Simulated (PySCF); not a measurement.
C3H9AsSi.
Atom-mapped SMILES: `[AsH2:1][SiH2:2][CH:3]1[CH2:4][CH2:5]1` (hydrogens: H6, H7 on As1; H8, H9 on Si2; H10 on C3; H11, H12 on C4; H13, H14 on C5)

Method: PySCF 2.14.0, PBE0-D3(BJ)/def2-SVP geometry optimisation, gas phase; density fitting, grid level 1; the optimiser is geomeTRIC in internal coordinates, started from a GFN2-xTB structure with every atom displaced at random (about 0.01 Å).

Step 0: E = -71949.4087 eV
```
atom  x, y, z in Å  |  force x, y, z in eV/Å
As1     2.3383    0.1616   -0.7294   -0.460   0.719  -0.612
Si2     0.8807   -1.0382    0.6365   -1.075   0.243   0.718
C3     -0.8292   -0.2059    0.5639    1.429  -0.160  -0.284
C4     -0.8559    1.2766    0.3219   -2.585  -0.842   0.190
C5     -1.3007    0.3156   -0.7569   -0.483   0.575   0.910
H6      2.8205    1.0268    0.4043    0.028   0.285   0.248
H7      3.4566   -0.7718   -0.5157    0.743  -0.757   0.099
H8      0.7429   -2.4098    0.1420    0.103  -0.585  -0.299
H9      1.2813   -1.1250    2.0743    0.193   0.031   0.005
H10    -1.5740   -0.6148    1.2338   -0.345  -0.152   0.283
H11     0.0313    1.8174    0.2006    1.709   0.903  -0.281
H12    -1.6489    1.8478    0.8350    0.257  -0.134  -0.159
H13    -0.6771    0.2273   -1.6185    0.651  -0.203  -0.814
H14    -2.3643    0.2372   -0.9778   -0.164   0.078  -0.004
```

Step 1: E = -71949.5710 eV
```
atom  x, y, z in Å  |  force x, y, z in eV/Å
As1     2.3574    0.1416   -0.7415    0.322  -0.154   0.151
Si2     0.8485   -1.0599    0.6576    0.070   0.006  -0.124
C3     -0.8108   -0.1958    0.5555   -0.074  -0.181   0.199
C4     -0.9117    1.2905    0.3209    0.631   0.299  -0.100
C5     -1.3248    0.3460   -0.7546    0.099  -0.035  -0.223
H6      2.7931    1.0685    0.3991   -0.037  -0.086  -0.103
H7      3.5081   -0.8529   -0.4597   -0.300   0.240  -0.044
H8      0.7800   -2.4622    0.1208   -0.042   0.104   0.044
H9      1.3601   -1.1252    2.0620   -0.065  -0.006   0.015
H10    -1.5762   -0.6115    1.2271    0.056   0.027  -0.082
H11     0.0292    1.8647    0.1811   -0.445  -0.246   0.043
H12    -1.6785    1.8467    0.8609   -0.095   0.018   0.046
H13    -0.6819    0.2528   -1.6432   -0.104   0.049   0.156
H14    -2.3909    0.2414   -0.9720   -0.015  -0.034   0.023
```

**Question.** Estimate the geometry and energy of step 2. (The exact step hangs on the optimiser's Hessian estimate; all steps are aligned on step 1, rigid shifts and turns removed.)

**Answer.** E = -71949.5845 eV, largest force 0.132 eV/Å
```
atom  x, y, z in Å  |  force x, y, z in eV/Å
As1     2.3686    0.1415   -0.7430    0.006  -0.030   0.004
Si2     0.8526   -1.0538    0.6520    0.053   0.036  -0.052
C3     -0.8057   -0.1982    0.5557   -0.009  -0.035   0.057
C4     -0.9049    1.2896    0.3212    0.094   0.092   0.002
C5     -1.3218    0.3441   -0.7539   -0.015  -0.005  -0.045
H6      2.8014    1.0630    0.3914   -0.001   0.015   0.009
H7      3.4905   -0.8484   -0.4481   -0.007   0.004   0.001
H8      0.7707   -2.4498    0.1178   -0.007  -0.003   0.001
H9      1.3457   -1.1224    2.0624   -0.017  -0.009   0.014
H10    -1.5689   -0.6162    1.2238   -0.002   0.006  -0.016
H11     0.0213    1.8614    0.1763   -0.078  -0.051   0.006
H12    -1.6753    1.8435    0.8647   -0.015  -0.024  -0.009
H13    -0.6842    0.2588   -1.6407   -0.002   0.006   0.014
H14    -2.3887    0.2318   -0.9656    0.000  -0.002   0.014
```

The energy changes by -0.0134 eV. The first-order estimate −F·Δx gives -0.0238 eV and the mean of the old and new forces, exact on a quadratic surface, -0.0132 eV. The step makes an angle of 61° with the force vector and moves no atom by more than 0.021 Å.

What follows is the cost of the whole optimisation. Time: 43 s; peak memory 0.55 GiB. Hardware: one thread of an AMD EPYC 9R45, on a shared host.
